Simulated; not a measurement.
Q: The californium ion Cf8+ is in [Rn] 5f4. Method: scalar-relativistic Kohn-Sham, PBE, spin-polarised, spherical densities, finite nucleus; Fermi nuclear charge, rms radius of each element as measured or else 0.836 A^(1/3) + 0.57 fm; computed with a radial shooting solver on a logarithmic mesh with Libxc functionals. Open shells are filled with parallel spins first. One electron is removed from 6s, 6p, 5d, 5f in turn, with full relaxation. Which removal costs least, and what does each cost?

A: 6p 136.06 eV; 5f 136.52 eV; 6s 177.08 eV; 5d 265.14 eV. The 6p electron leaves first.

Time and hardware: 5 timed runs behind this needed 0.4 to 0.41 s of wall time each (median 0.41 s), on one thread (processor not recorded).
